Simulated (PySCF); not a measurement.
Members of one series of related molecules.

All values: PBE0/pcSseg-1 (PySCF) at GFN2-xTB geometries, gas phase, one conformer each.

Task: Rank by the highest IAO charge on any atom, highest value first.
A. `C=CCC[SiH2][SiH2]Cl`
B. `C=CCC[SiH2][SiH2]C#N`
C. `C=CCC[SiH2][SiH2]C(F)(F)F`
D. `C(=C)CC[SiH2][SiH2]F`

Result: D (+0.811 e), C (+0.565 e), A (+0.510 e), B (+0.461 e).

Task: Rank by the highest Hirshfeld charge on any atom, lowest value first.
A. `C=CCC[SiH2][SiH3]`
B. `C=CCC[SiH2][SiH2]F`
C. `C=CCC[SiH2][SiH2]C(F)(F)F`
D. `C(CC[SiH2][SiH2]C#N)=C`

Result: A (+0.249 e), C (+0.260 e), D (+0.288 e), B (+0.340 e).

All values together:

| SMILES | change | formula | μ (D) | HOMO (eV) | LUMO (eV) | lowest IAO charge (e) | highest IAO charge (e) | lowest Hirshfeld charge (e) | highest Hirshfeld charge (e) |
| --- | --- | --- | --- | --- | --- | --- | --- | --- | --- |
| C=CCC[SiH2][SiH3] | parent | C4H12Si2 | 0.52 | -7.49 | 0.01 | -0.516 (C) | +0.452 (Si) | -0.154 (C) | +0.249 (Si) |
| C=CCC[SiH2][SiH2]C#N | H on Si replaced by CN | C5H11NSi2 | 3.53 | -7.76 | -0.78 | -0.515 (C) | +0.461 (Si) | -0.202 (N) | +0.288 (Si) |
| C=CCC[SiH2][SiH2]C(F)(F)F | H on Si replaced by CF3 | C5H11F3Si2 | 3.33 | -7.65 | -0.80 | -0.520 (C) | +0.565 (C) | -0.155 (C) | +0.260 (Si) |
| C=CCC[SiH2][SiH2]Cl | H on Si replaced by Cl | C4H11ClSi2 | 2.16 | -7.55 | -0.65 | -0.521 (C) | +0.510 (Si) | -0.154 (C) | +0.254 (Si) |
| C=CCC[SiH2][SiH2]P | H on Si replaced by PH2 | C4H13PSi2 | 1.16 | -7.44 | -0.34 | -0.516 (C) | +0.461 (Si) | -0.153 (C) | +0.248 (Si) |
| C=CCC[SiH2][SiH2]F | H on Si replaced by F | C4H11FSi2 | 2.23 | -7.56 | -0.83 | -0.551 (F) | +0.811 (Si) | -0.219 (F) | +0.340 (Si) |

Conformers: `[CH2:1]=[CH:2][CH2:3][CH2:4][SiH2:5][SiH3:6]` with C1–C2–C3–C4 -119°, C2–C3–C4–Si5 179°, C3–C4–Si5–Si6 -60°; `[CH2:1]=[CH:2][CH2:3][CH2:4][SiH2:5][SiH2:6][C:7]#[N:8]` with C1–C2–C3–C4 -120°, C2–C3–C4–Si5 58°, C3–C4–Si5–Si6 52°, C4–Si5–Si6–C7 20°; `[CH2:1]=[CH:2][CH2:3][CH2:4][SiH2:5][SiH2:6][C:7]([F:8])([F:9])[F:10]` with C1–C2–C3–C4 122°, C2–C3–C4–Si5 -178°, C3–C4–Si5–Si6 -176°, C4–Si5–Si6–C7 -166°; `[CH2:1]=[CH:2][CH2:3][CH2:4][SiH2:5][SiH2:6][Cl:7]` with C1–C2–C3–C4 -115°, C2–C3–C4–Si5 179°, C3–C4–Si5–Si6 -179°, C4–Si5–Si6–Cl7 -178°; `[CH2:1]=[CH:2][CH2:3][CH2:4][SiH2:5][SiH2:6][PH2:7]` with C1–C2–C3–C4 -113°, C2–C3–C4–Si5 176°, C3–C4–Si5–Si6 -62°, C4–Si5–Si6–P7 -40°, Si5–Si6–P7–H 70° and 162°; `[CH2:1]=[CH:2][CH2:3][CH2:4][SiH2:5][SiH2:6][F:7]` with C1–C2–C3–C4 -116°, C2–C3–C4–Si5 179°, C3–C4–Si5–Si6 180°, C4–Si5–Si6–F7 -171°.

Task: Give the shifts from the parent, `C=CCC[SiH2][SiH3]`.

Result: 
| SMILES | change in μ (D) | change in HOMO (eV) | change in LUMO (eV) |
| --- | --- | --- | --- |
| C=CCC[SiH2][SiH2]C#N | +3.01 | -0.27 | -0.79 |
| C=CCC[SiH2][SiH2]C(F)(F)F | +2.81 | -0.16 | -0.81 |
| C=CCC[SiH2][SiH2]Cl | +1.64 | -0.06 | -0.66 |
| C=CCC[SiH2][SiH2]P | +0.64 | +0.05 | -0.35 |
| C=CCC[SiH2][SiH2]F | +1.71 | -0.07 | -0.84 |

Cost: 6 timed runs behind this (PBE0/pcSseg-1 NMR shielding; inputs of 18 to 21 atoms) needed 30 to 98 s of wall time each (median 58 s), on one thread of various Arm Neoverse processors. The hosts were shared with other jobs, which can slow a run.
